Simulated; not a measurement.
Ne2+, 8 electrons, occupied as 2s2 2p6 (not the ground configuration).

All-electron calculation, non-relativistic Kohn-Sham, PBEsol, spin-polarised, spherical densities, point nucleus. Program: a radial shooting solver on a logarithmic mesh with Libxc functionals.

Energy parts (eV):
total: -1646.556
kinetic: 1638.159
electron-nucleus: -4204.286
Hartree: 1129.912
exchange-correlation: -210.341

Orbitals (lengths in bohr, moments of r in powers of bohr; r(max) is where P^2 peaks):
| orbital | occ. | eigenvalue (eV) | r(max) | <r^2> |
|---|---|---|---|---|
| 1s | 0 | -1018.163 | 0.09962 | 0.03054 |
| 2s | 2 | -87.5868 | 0.6043 | 0.6963 |
| 2p | 6 | -67.6735 | 0.4864 | 0.6026 |

The highest occupied level is 2p at -67.674 eV. The configuration is held as typed, so some empty levels lie below it. The density falls to 0.001 e/bohr^3 at r = 2.23 bohr. The electron density at the nucleus is 47.31 e/bohr^3. Summed over all electrons, <r^2> = 5.008 bohr^2, which gives a Langevin (diamagnetic) susceptibility term of -3.97 x 10^-6 cm^3/mol. Virial ratio -V/T = 2.00513.

Cost: the run behind this took 0.05 s of wall time on one thread (processor not recorded).
